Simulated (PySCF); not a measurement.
CClF2NOSi, SMILES O=C=N[Si](F)(Cl)F. Heavy atoms are numbered as in [O:1]=[C:2]=[N:3][Si:4]([F:5])([F:6])[Cl:7].

The structure is a stationary point at B3LYP-D3(BJ)/def2-SVP. The values are those of a single conformer.

Calculation: PySCF with PBE0/def2-TZVP.

ESP charges are fitted to the potential on shells at 1.4 to 2.0 van der Waals radii. Atomic charges (e), one atom of each kind:

```json
[
 {"atom": "O1", "Löwdin": "0.22", "meta-Löwdin": "-0.32", "Mulliken": "-0.19", "IAO": "-0.34", "ESP fit": "-0.31"},
 {"atom": "C2", "Löwdin": "-0.30", "meta-Löwdin": "0.54", "Mulliken": "0.32", "IAO": "0.58", "ESP fit": "0.52"},
 {"atom": "N3", "Löwdin": "0.09", "meta-Löwdin": "-0.54", "Mulliken": "-0.23", "IAO": "-0.63", "ESP fit": "-0.28"},
 {"atom": "Si4", "Löwdin": "-0.39", "meta-Löwdin": "1.53", "Mulliken": "0.83", "IAO": "1.69", "ESP fit": "0.46"},
 {"atom": "F5", "Löwdin": "0.04", "meta-Löwdin": "-0.48", "Mulliken": "-0.27", "IAO": "-0.52", "ESP fit": "-0.17"},
 {"atom": "Cl7", "Löwdin": "0.31", "meta-Löwdin": "-0.25", "Mulliken": "-0.18", "IAO": "-0.28", "ESP fit": "-0.06"}
]
```

Problem. Give the Mayer and Wiberg (Löwdin basis) orders of the bonds. (Estimate from the structure and the level; the computed values follow.)

Solution. 
| bond | Mayer | Wiberg |
|---|---|---|
| O1–C2 | 2.15 | 2.87 |
| C2–N3 | 2.01 | 2.42 |
| N3–Si4 | 1.16 | 1.34 |
| Si4–F5 | 1.17 | 1.73 |
| Si4–F6 | 1.17 | 1.73 |
| Si4–Cl7 | 1.23 | 1.88 |
